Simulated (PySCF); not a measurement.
A side-by-side comparison of computed properties.

First species: C6H9N.
SMILES: `N#CC1CCCC1`

Second species: C7H10F2.
Z-matrix (Å and degrees, PBE0-D3(BJ)/def2-SVP geometry), rows numbered from 1:
```
F 
C   1  1.3569
F   2  1.3552  1  106.78
C   2  1.4909  1  110.72  3   120.54
C   4  1.5176  2  118.02  1   -55.96
C   5  1.5335  4  104.56  2   160.41
C   6  1.5352  5  105.19  4   -30.16
C   4  1.5086  2  121.21  1    81.09
C   8  1.4994  4   59.90  2   107.32
H   2  1.1053  1  107.90  3  -116.13
H   5  1.1021  4  107.82  2    42.52
H   5  1.1007  4  112.91  2   -76.11
H   6  1.0998  5  112.54  4  -153.22
H   6  1.1014  5  110.17  4    88.39
H   7  1.1019  6  112.56  5   154.07
H   7  1.1027  6  110.57  5   -86.14
H   8  1.0943  4  120.54  9  -106.73
H   9  1.0936  4  116.96  8   107.08
H   9  1.0935  4  118.82  8  -110.05
```

Levels: wB97X-D/def2-SVPD for HOMO energy, LUMO energy, HOMO–LUMO gap and static isotropic polarisability; TDDFT wB97X-D/def2-SVPD for lowest singlet excitation; TDA wB97X-D/def2-SVPD for lowest triplet excitation (Tamm–Dancoff); ΔSCF wB97X-D/def2-SVPD for vertical ionisation energy. Geometries: PBE0-D3(BJ)/def2-SVP. Each structure is a single optimised conformer of the isolated species, non-relativistic unless stated; the electronic structure was computed with PySCF and density fitting.

```
                                property   column X  column Y
                             HOMO energy  -10.91 eV  -9.98 eV
                             LUMO energy    1.93 eV   2.28 eV
                           HOMO–LUMO gap   12.84 eV  12.26 eV
               lowest singlet excitation    7.64 eV   8.23 eV
lowest triplet excitation (Tamm–Dancoff)    6.39 eV   8.14 eV
         static isotropic polarisability    71.1 au   77.7 au
              vertical ionisation energy   11.26 eV  10.13 eV
```

Q: Which column belongs to which species?

A: Column X is the first species and column Y the second. The first has 16 atoms and 52 electrons, the second 19 and 70.

Q: How does each property change from the first species to the second?

A: HOMO energy +0.93 eV; LUMO energy +0.35 eV; HOMO–LUMO gap -0.58 eV; lowest singlet excitation +0.59 eV; lowest triplet excitation (Tamm–Dancoff) +1.75 eV; static isotropic polarisability +6.6 au; vertical ionisation energy -1.13 eV.

On the first: No computed singlet falls in the visible range (750 to 380 nm, 1.65 to 3.26 eV); S1 lies 4.38 eV above its blue end. The 10 singlets span 7.64 to 9.62 eV, and their oscillator strengths add up to 0.09.

On the second: The polarisability is 11.51 Å³ as a volume (1 au = 0.148185 Å³), or 1.11 au for each of the 70 electrons. The vertical singlet–triplet gap S1 − T1 is 0.09 eV (TDDFT singlet less Tamm–Dancoff triplet; S1: HOMO→LUMO, weight 0.85; T1: HOMO→LUMO, weight 0.80).

Of two timed runs behind this (TDDFT wB97X-D/def2-SVPD; inputs of 16 to 19 atoms), the shorter needed 2.9 min of wall time and the longer 8.5 min, on one thread (processor not recorded).
